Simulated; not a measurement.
Results of a calculation; reference values are marked as such.
Species: Mt I. Configuration: [Rn] 5f14 6d7 7s2 (a chosen configuration; the ground configuration is not known).

Code: a radial shooting solver on a logarithmic mesh with Libxc functionals. Model: Dirac Kohn-Sham, exchange-only PBE, spin-unpolarised, spherical densities, point nucleus; open shells are shared between the two j in proportion to 2j + 1.

Energy parts (hartree):
part                    energy
total              -44060.6625
kinetic             62243.1767
electron-nucleus  -121480.2826
Hartree             15836.5264
exchange             -660.0830

Orbitals (lengths in bohr, moments of r in powers of bohr; <r^-3> diverges for s and p1/2; r(90%) holds 90 % of the orbital's charge):
orbital  occ.  eigenvalue (hartree)  r(90%)  <r^-3>      <r^2>  small-component weight
1s1/2       2             -6575.808  0.0195       -  0.0001531                1.95e-01
2s1/2       2             -1318.393  0.0681       -   0.002190                4.76e-02
2p1/2       2             -1275.829  0.0578       -   0.001438                4.77e-02
2p3/2       4             -932.6759  0.0751   66660   0.002592                3.67e-02
3s1/2       2             -350.0146   0.166       -    0.01444                1.66e-02
3p1/2       2             -331.1491   0.159       -    0.01274                1.66e-02
3p3/2       4             -248.6557   0.190   17880    0.01874                1.33e-02
3d3/2       4             -221.8085   0.169    3233    0.01375                1.32e-02
3d5/2       6             -207.3071   0.177    2203    0.01528                1.25e-02
4s1/2       2             -98.13865   0.344       -    0.06520                6.42e-03
4p1/2       2             -89.33867   0.343       -    0.06379                6.30e-03
4p3/2       4             -66.10170   0.402    5168    0.08826                5.04e-03
4d3/2       4             -53.16013   0.399   909.3    0.08424                4.81e-03
4d5/2       6             -49.32085   0.415   598.2    0.09127                4.55e-03
4f5/2       6             -32.30452   0.399   161.1    0.07908                4.19e-03
4f7/2       8             -31.18844   0.406   146.7    0.08220                4.08e-03
5s1/2       2             -24.53996   0.673       -     0.2555                2.38e-03
5p1/2       2             -20.74831   0.693       -     0.2680                2.26e-03
5p3/2       4             -14.25513   0.812    1435     0.3689                1.75e-03
5d3/2       4              -8.94690   0.882   225.1     0.4234                1.51e-03
5d5/2       6              -8.01944   0.920   144.8     0.4605                1.41e-03
5f5/2       6              -1.86629    1.17   27.07     0.6922                9.67e-04
5f7/2       8              -1.68599    1.20   24.10     0.7289                9.26e-04
6s1/2       2              -4.08410    1.41       -      1.113                6.65e-04
6p1/2       2              -2.80403    1.54       -      1.309                5.67e-04
6p3/2       4              -1.56902    1.91   251.7      1.987                3.76e-04
6d3/2     2.8              -0.23359    2.94   20.82      4.289                1.84e-04
6d5/2     4.2              -0.15354    3.32   11.79      5.342                1.52e-04
7s1/2       2              -0.27233    4.04       -      8.472                8.51e-05
7p1/2       0              -0.07155    6.17       -      18.19                3.86e-05

The highest occupied level is 6d5/2 at -4.178 eV. Summed over all electrons, <r^2> = 84.06 bohr^2, which gives a Langevin (diamagnetic) susceptibility term of -66.6 x 10^-6 cm^3/mol. The density falls to 0.001 e/bohr^3 at r = 4.61 bohr.

Cost: the calculation behind this needed 0.34 s on one thread (processor not recorded).
